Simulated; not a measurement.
Results of a calculation; reference values are marked as such.
All-electron atom: Th XXXI in [Kr] 4d10 4f14. Code: a radial shooting solver on a logarithmic mesh with Libxc functionals. Model: Dirac Kohn-Sham, PBE, spin-unpolarised, spherical densities, point nucleus.

X-ray form factor f0, the Fourier transform of the density (f0(0) = 60):

sin(theta)/lambda (1/angstrom)  f0 (electrons)
0.05                                    59.906
0.1                                     59.627
0.15                                    59.165
0.2                                     58.527
0.25                                    57.722
0.3                                     56.760
0.4                                     54.419
0.5                                     51.620
0.6                                     48.495
0.8                                     41.792
1                                       35.251
1.25                                    28.258
1.5                                     23.014
2                                       16.986

Run time: the calculation behind this took 0.13 s (wall time) on one thread (processor not recorded).
